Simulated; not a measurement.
Q: Coherent X-ray form factor from a spherical all-electron density. Method: scalar-relativistic Kohn-Sham, PBE, spin-polarised, spherical densities, point nucleus; computed with a radial shooting solver on a logarithmic mesh with Libxc functionals.

sin(theta)/lambda (1/angstrom),f0 (electrons)
0.05,105.520
0.1,101.718
0.15,96.816
0.2,91.676
0.25,86.663
0.3,81.885
0.4,73.140
0.5,65.572
0.6,59.175
0.8,49.305
1,42.220
1.25,35.765
1.5,30.780
2,22.930

The species is in the configuration that NIST lists as its ground one. Which atom or ion scatters so?

A: Neutral bohrium, [Rn] 5f14 6d5 7s2. Extrapolating in s^2 from the first two rows gives f0(0) = 106.8, near the electron count 107; among species with that count, the fall with angle is slower the higher Z, and the table is that of Z = 107; from so few rows the species is fixed only to a neighbour or two.

The calculation behind this took 0.47 s on one thread (processor not recorded).
